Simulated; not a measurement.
Isolated molecules relaxed with PBE0-D4/def2-TZVP; ΔE leaves out vibrations. CCSD(T)/CBS is the MP2 limit (def2-TZVPP, def2-QZVPP) plus CCSD(T) − MP2 in def2-TZVPP, frozen cores. Functionals use def2-TZVPP. For Br outer-core shells are correlated without core-valence functions, which leaves a few kJ/mol of doubt a bond. Scalar relativity is left out up to krypton. One conformer a species, not always the lowest.

Reaction (ligand exchange at the Si–O bond): `[AlH2][SiH2]O[SiH3]` + `C=C(N)Br` → `C=C(Br)N[SiH3]` + `O[SiH2][AlH2]`

```csv
level,ΔE (kJ/mol)
ωB97M-V,52.6
CCSD/def2-TZVPP,55.4
```

(1) What does CCSD(T)/CBS give? (Estimate.)

Largest T1 diagnostic among the species: 0.012.

## Answers

(1) Computed: +51.9 kJ/mol. The listed levels differ from it by 0.7, 3.5 kJ/mol.

The D4 term adds −3.4 kJ/mol with B3LYP and −1.8 kJ/mol with PBE0; it sums over pairs of atoms, weighted by their polarisabilities, and B3LYP, whose exchange is more repulsive, gets the larger term. In def2-TZVPP, CCSD(T) changes the Hartree–Fock value by −17.7 kJ/mol (the triples alone add −2.7 kJ/mol) and MP2 changes it by −19.6 kJ/mol.

B3LYP here is the variant with VWN-RPA as its local correlation; programs differ in this.

CCSD(T)/CBS has its own doubt, a few kJ/mol and more with outer-core shells, so smaller differences from it don't rank the levels.

Wall times of runs on species here (8 to 11 atoms): PBE0-D4/def2-TZVPP single point (4 runs), 2.8 to 4.9 s each on 2 to 4 threads; PBE0-D4/def2-TZVP vibrational analysis (2 runs), 1.9 to 2.6 min each on 2 threads. They ran on Arm Neoverse N1 or Arm Neoverse V1. The hosts were shared with other jobs. The program was a development build.
